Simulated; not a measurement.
Consider the formal exchange of groups at a B–Sb bond: `[BH2][SbH][SiH3]` + `C1O[AsH][SiH2]1` → `BC1O[AsH][SiH2]1` + `[SiH3][SbH2]`.

Program: an electronic-structure code. Geometries: PBE0-D4/def2-TZVP. ΔE: electronic, gas phase. CCSD(T)/CBS adds triple-zeta CCSD(T) − MP2 to the extrapolated MP2 energy (def2 sets, frozen cores). DFT in def2-TZVPP. def2 core potentials past Kr. For As, Sb outer-core shells are correlated without core-valence functions, which leaves a few kJ/mol of doubt a bond. Scalar relativity is left out up to krypton.

(1) Is it downhill or uphill in electronic energy at CCSD(T)/CBS, and by how much? (Best estimate.)

(2) What do these levels give: PBE-D4, ωB97X-V, HF/def2-TZVPP, MP2/def2-TZVPP, MP2/def2-QZVPP, HF/CBS(def2)? (Estimate.)

Largest T1 diagnostic among the species: 0.015.

Answers

(1) The program gave: Downhill: ΔE = -3.3 kJ/mol.

(2) Computed: PBE-D4 -18.8, ωB97X-V -8.6, HF/def2-TZVPP 8.1, MP2/def2-TZVPP -2.3, MP2/def2-QZVPP -0.9, HF/CBS(def2) 8.2 kJ/mol.

From PBE to PBE0 (25 % exact exchange), in def2-TZVPP and without D4, ΔE moves by +4.4 kJ/mol. In def2-TZVPP, CCSD(T) changes the Hartree–Fock value by −13.8 kJ/mol (the triples alone add −2.7 kJ/mol) and MP2 changes it by −10.4 kJ/mol.

Wall-clock times of runs on species here (7 to 11 atoms): PBE-D4/def2-TZVPP single point (4 runs), 1.9 to 3.2 s each on 2 to 4 threads; PBE0-D4/def2-TZVP vibrational analysis (2 runs), 92 s to 2.6 min each on 2 threads. They ran on Arm Neoverse V1 or Intel Xeon Platinum 8581C (where recorded). Some hosts were shared, so the times are rough. The program was a development build.
